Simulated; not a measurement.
Saddle point of C2H7BO, closed shell (C₂H₇BO ([CH3][B]([CH3])[OH]) → CH₃BO ([CH3][B][O]) + CH₄; bonds formed: C2–H4; bonds broken: B1–C2, O3–H4), PBE0-D4/def2-TZVP structure:

```tsv
atom	x (Å)	y (Å)	z (Å)
B1	-0.4617	0.0779	-0.5513
C2	0.8740	0.9817	0.3669
O3	-0.8860	0.8551	-1.4869
H4	0.1027	1.3045	-0.6763
C5	-0.7190	-1.3470	0.0248
H6	1.7026	0.2833	0.2586
H7	0.4704	0.9700	1.3784
H8	1.2752	1.9898	0.1900
H9	-1.0071	-1.3138	1.0790
H10	0.1722	-1.9769	-0.0445
H11	-1.5232	-1.8245	-0.5389
```

Energies are electronic, without zero-point energy. Barriers and step energies count from the start structure reached by relaxing down the imaginary mode; all methods use the PBE0-D4 structures, on which another method's saddle can fall below an end. Basis: def2-TZVPP, with def2-QZVPP for the basis limit; cores frozen in the correlated methods. B3LYP uses VWN-RPA correlation. Extrapolation: Hartree–Fock as exp(−7.88 √X), correlation as X^−2.97.

| method | barrier (eV) | step energy (eV) |
| --- | --- | --- |
| SPW92 | 2.247 | 0.684 |
| PBE-D4 | 2.326 | 0.302 |
| BLYP-D4 | 2.442 | 0.071 |
| r2SCAN-D4 | 2.490 | 0.354 |
| B97M-V | 2.656 | 0.299 |
| PBE0-D4 | 2.578 | 0.445 |
| B3LYP-D4 | 2.638 | 0.215 |
| r2SCAN0-D4 | 2.668 | 0.463 |
| BHLYP-D4 | ? | 0.362 |
| CAM-B3LYP-D4 | 2.719 | 0.308 |
| wB97X-V | 2.707 | 0.376 |
| wB97M-V | 2.665 | 0.334 |
| B2PLYP | 2.642 | 0.182 |
| PBE-QIDH | ? | 0.445 |
| RPA on PBE | 2.662 | 0.212 |
| HF | 3.356 | 0.257 |
| MP2 | ? | 0.238 |
| CCSD | 2.836 | 0.312 |
| CCSD(T) | 2.702 | 0.283 |

Problem. Fill in the withheld barriers. (An estimate is asked for; the value comes from the calculation.)

Solution. By the calculation: PBE-QIDH 2.692; MP2 2.588; BHLYP-D4 2.930 eV. Each is the energy of the saddle less that of the start structure, by the same method.

For comparison, the barrier by CCSD(T) at an estimated basis limit (MP2 extrapolated from triple and quadruple zeta, plus CCSD(T) − MP2 in triple zeta) is 2.702 eV.

No T1 diagnostic of these runs exceeds 0.015. The start structure is not quite a true minimum (one mode of 51i cm⁻¹).

Labels in which every atom is bracketed show which atoms are joined, not bond orders.

For scale, one of the runs: CCSD(T)/def2-TZVPP, 222 basis functions, launched by `dft run in.yaml --threads 4 --pin off --events-out ev --progress --plain --max-ram 9574MiB`. Time: 96 s of wall clock on 4 CPU threads of an Intel Xeon; the host was shared. Peak host memory: 3.7 GiB.
